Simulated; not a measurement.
Values are calculated unless marked as measured or tabulated.
Cf, configuration [Rn] 5f10 7s2. Level of theory: scalar-relativistic Kohn-Sham, LDA (Slater exchange, Perdew-Wang correlation), spin-polarised, spherical densities, finite nucleus; open shells are filled with parallel spins first (spin-orbit coupling, left out, can overturn this in heavy ions); Fermi nuclear charge, rms radius 5.84 fm (estimated from 0.836 A^(1/3) + 0.57 fm); hard spherical wall at 8 bohr (a radial shooting solver on a logarithmic mesh with Libxc functionals).

Unscreened Slater integrals over Kohn-Sham orbitals (cm^-1). They are taken over the spin-up orbitals. Empty in this configuration: 6d.

integral    value
F0(7s,7s)   54039
F0(7s,5f)   68020
G3(7s,5f)  3732.1
F0(7s,6p)   66167
G1(7s,6p)  6529.5
F0(7s,6d)   57245
G2(7s,6d)   25391
F0(5f,5f)  169950
F2(5f,5f)   82810
F4(5f,5f)   53643
F6(5f,5f)   39247
F0(5f,6p)  134930
F2(5f,6p)   58855
G2(5f,6p)   39227
G4(5f,6p)   28632
F0(5f,6d)   80852
F2(5f,6d)   21655
F4(5f,6d)   10739
G1(5f,6d)   12383
G3(5f,6d)  8747.8
G5(5f,6d)  6438.0
F0(6p,6p)  119670
F2(6p,6p)   64978
F0(6p,6d)   77943
F2(6p,6d)   31483
G1(6p,6d)   31358
G3(6p,6d)   19256
F0(6d,6d)   62577
F2(6d,6d)   31442
F4(6d,6d)   20240

Derived for the open shells (J is the average intra-shell exchange parameter used in DFT+U). 5f: F4/F2 = 0.648, F6/F2 = 0.474, J = (286 F2 + 195 F4 + 250 F6)/6435 = 6831 cm^-1.

The calculation behind this took 0.46 s of wall time on one thread (processor not recorded).
